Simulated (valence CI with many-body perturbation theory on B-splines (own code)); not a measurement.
## Hyperfine factors and g values of Ds LXXI

Calculated by configuration interaction combined with many-body perturbation theory (CI+MBPT): four valence electrons over a frozen Dirac-Fock core [Kr], radial functions for each j: 7 s, 7 p, 8 d, 6 f, 4 g, 1 h, with the one-electron correlation potential Σ1 (screened to all orders), the two-electron term Σ2, the three-electron term Σ3, Breit, model QED; selected single and double excitations, second order for the rest, scaled by the run's own slope (own B-spline code, finite nucleus).

The last digits are not significant, and no measured levels were compared; by estimate large intervals hold to a few tenths of a per cent, small ones and those within an open d or f shell to about a per cent. Excitations out of the core, of the other parity, are not computed and may begin above about 246 eV (a cautious bound); beyond it only levels of the ground parity were kept, without lifetimes.

A/g_I is the dipole constant over the nuclear g factor μ/I (μ in nuclear magnetons, uniformly magnetised nucleus), B/Q the quadrupole constant per barn. Both hold the static response of the core; the bare values leave it out. Large factors of s and p1/2 electrons are usually good to 5 to 10 %; those of open d and f shells near neutrality can be off by tens of per cent, and small factors of p3/2, d and f electrons come from cancelling terms and can be off by a factor of two or in sign, in half-filled shells by more. B is blank for J = 1/2, where it vanishes, and for nearly pure S terms. Energies count from the lowest level. Levels with J = 0 are left out.

Levels are named by their leading jj configuration (3d3/2^4 stands for four electrons in 3d with j = 3/2), which in mixed levels can hold well under half, so a name can repeat and another be missing. Letters in brackets count levels of one name in rising energy.

| Level | E (eV) | g | A/g_I (MHz) | A/g_I bare | B/Q (MHz/b) | B/Q bare |
| --- | --- | --- | --- | --- | --- | --- |
| (4d3/2^3 4d5/2) J=1 | 138.49 | 1.490 | -23000 | -17400 | 21400 | 20300 |
| (4d3/2^3 4d5/2) J=4 | 147.00 | 1.043 | 82900 | 84300 | -7510 | -9170 |
| (4d3/2^3 4d5/2) J=2 | 149.84 | 1.160 | 55100 | 57700 | 111000 | 107000 |
| (4d3/2^3 4d5/2) J=3 | 151.70 | 1.080 | 74800 | 76600 | 85800 | 82300 |
| (4d3/2^2 4d5/2^2) J=2 [a] | 282.40 | 1.359 | 4180 | 8300 | 44200 | 42700 |
| (4d3/2^2 4d5/2^2) J=4 [a] | 285.46 | 1.124 | 64300 | 66500 | -47400 | -46900 |
| (4d3/2^2 4d5/2^2) J=3 [a] | 286.59 | 1.195 | 46100 | 48900 | 16700 | 15900 |
| (4d3/2^2 4d5/2^2) J=5 | 289.05 | 1.080 | 73100 | 74800 | 69500 | 66400 |
| (4d3/2^2 4d5/2^2) J=6 | 291.41 | 1.058 | 79100 | 80700 | 90800 | 86700 |
| (4d3/2^2 4d5/2^2) J=1 | 293.00 | 1.007 | 93600 | 94800 | 19200 | 18200 |
| (4d3/2^2 4d5/2^2) J=3 [b] | 294.16 | 1.027 | 88100 | 89500 | 11300 | 10800 |
| (4d3/2^2 4d5/2^2) J=4 [b] | 295.47 | 1.029 | 85000 | 86200 | -8790 | -7730 |
| (4d3/2^2 4d5/2^2) J=2 [b] | 296.54 | 1.057 | 78900 | 80400 | 53000 | 51100 |
| (4d3/2^2 4d5/2^2) J=2 [c] | 305.05 | 0.944 | 108000 | 108000 | -16800 | -16600 |
| (4d3/2^2 4d5/2^2) J=4 [c] | 308.47 | 1.161 | 55000 | 57500 | 135000 | 130000 |
| (4d3/2^2 4d5/2^2) J=2 [d] | 317.97 | 1.067 | 78600 | 80300 | -72500 | -69500 |
| (4d3/2 4d5/2^3) J=4 [a] | 429.99 | 1.182 | 48600 | 51200 | -96200 | -93200 |
| (4d3/2 4d5/2^3) J=3 [a] | 430.52 | 1.245 | 30900 | 33900 | 15100 | 15300 |
| (4d3/2 4d5/2^3) J=1 [a] | 434.02 | 1.097 | 62500 | 64000 | 29500 | 27700 |
| (4d3/2 4d5/2^3) J=5 | 435.59 | 1.129 | 62000 | 64100 | -60000 | -58300 |
| (4d3/2 4d5/2^3) J=6 | 436.03 | 1.084 | 71700 | 73400 | 120000 | 117000 |
| (4d3/2 4d5/2^3) J=2 [a] | 440.79 | 1.041 | 84500 | 86000 | 63000 | 59800 |
| (4d3/2 4d5/2^3) J=3 [b] | 442.12 | 1.079 | 73500 | 75200 | 19000 | 19500 |
| (4d3/2 4d5/2^3) J=1 [b] | 452.01 | 1.359 | 10900 | 15400 | -62500 | -59700 |
| (4d3/2 4d5/2^3) J=3 [c] | 452.35 | 1.052 | 79900 | 81400 | 113000 | 108000 |
| (4d3/2 4d5/2^3) J=4 [b] | 452.50 | 1.049 | 80500 | 81900 | 114000 | 111000 |
| (4d3/2 4d5/2^3) J=2 [b] | 454.32 | 1.113 | 65800 | 67900 | -152000 | -146000 |

The calculation behind this took 40 s of wall time on one thread of Intel Xeon at 2.3 GHz. The host was shared with other jobs, which can slow a run.
